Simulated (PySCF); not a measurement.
## A series of derivatives of CCC1CC1[SiH3]

Parent skeleton `[CH3:1][CH2:2][CH:3]1[CH2:4][CH:5]1[SiH3:6]`; one hydrogen on atom 5 is replaced by X. Hydrogens on one atom are averaged.

Computational details: GFN2-xTB structure, PBE0/pcSseg-1 with gauge-including orbitals, in PySCF (rapidly exchanging positions averaged, relativity neglected, single conformer, no solvent model).

Chemical shifts δ = σref − σ; 13C (σref 186.93), 29Si (σref 349.16), 1H (σref 31.72) vs TMS, all at this level.

Parent (X = H): C1 16.8, C2 33.7, C3 22.3, C4 11.9, C5 0.0, Si6 -61.8, H(C1) 1.13, H(C2) 1.29, H(C3) 0.51 ppm. Effects are Δδ = δ(X) − δ(H), positive for deshielding.

Q: Order these by the shift of C2, most shielded first.
A. X = nPr
B. X = CHCl2
C. X = OCHO

A: A (-8.7 ppm), C (-6.7 ppm), B (-4.4 ppm).

Q: Order these by the shift of Si6, most shielded first.
A. X = CH=NMe
B. X = OC2H5
C. X = OCHO
D. X = CHCl2
E. X = COCH3
F. X = C(S)CH3

A: C (-18.0 ppm), B (-4.5 ppm), A (-1.2 ppm), D (+3.0 ppm), E (+9.2 ppm), F (+13.1 ppm).

Timing: 10 timed runs behind this (PBE0/pcSseg-1 NMR shielding; inputs of 18 to 27 atoms) took 17 s to 1.7 min of wall time each (median 74 s), on one thread of various Arm Neoverse processors. The hosts were shared with other jobs.
